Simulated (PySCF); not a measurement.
# How methods differ on the ionisation energy of Ac⁺

Ac⁺ [Rn] 7s2 → Ac²⁺ [Rn] 7s1 [7s1/2^1, M_J = 1/2], as a difference of total energies. Calculation: PySCF 2.14, in dyall-v2z (26s23p17d10f, 250 functions); the two-component X2C-1e Hamiltonian. Correlated levels: [Kr] 4d10 4f14 frozen; the 180 highest virtual spinors dropped. "Screened" scales the spin-orbit matrix elements by Boettger's factors to mimic the two-electron term; Breit and QED terms are absent.

```json
{"method": "GHF (spin-free)", "ionisation energy (eV)": "10.549"}
{"method": "GMP2 (spin-free)", "ionisation energy (eV)": "11.603"}
{"method": "GHF (screened spin-orbit)", "ionisation energy (eV)": "10.553"}
{"method": "GMP2 (screened spin-orbit)", "ionisation energy (eV)": "11.599"}
```

How much does correlation contribute at GMP2 (screened spin-orbit)?

11.599 − (10.553) = 1.046 eV, measured against GHF (screened spin-orbit).

For comparison: 11.75 ± 0.03 eV (semi-empirical (NIST evaluation); NIST Atomic Spectra Database, ionization energies).
